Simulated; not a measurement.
Results of a calculation; reference values are marked as such.
Question: The moscovium ion Mc5+ is in [Rn] 5f14 6d10. Level of theory: scalar-relativistic Kohn-Sham, r2SCAN, spin-polarised, spherical densities, finite nucleus; meta-GGA in the generalised Kohn-Sham scheme; Fermi nuclear charge, rms radius of each element as measured or else 0.836 A^(1/3) + 0.57 fm (a radial shooting solver on a logarithmic mesh with Libxc functionals). Open shells are filled with parallel spins first. One electron is removed from 6p, 5f, 6s, 6d in turn, with full relaxation. Which removal costs least, and what does each cost?

Answer: 6d 80.107 eV; 6p 148.20 eV; 5f 177.97 eV; 6s 240.28 eV. The 6d electron leaves first.

Timing: 5 timed runs behind this needed 0.23 to 0.24 s of wall time each (median 0.23 s), on one thread (processor not recorded).
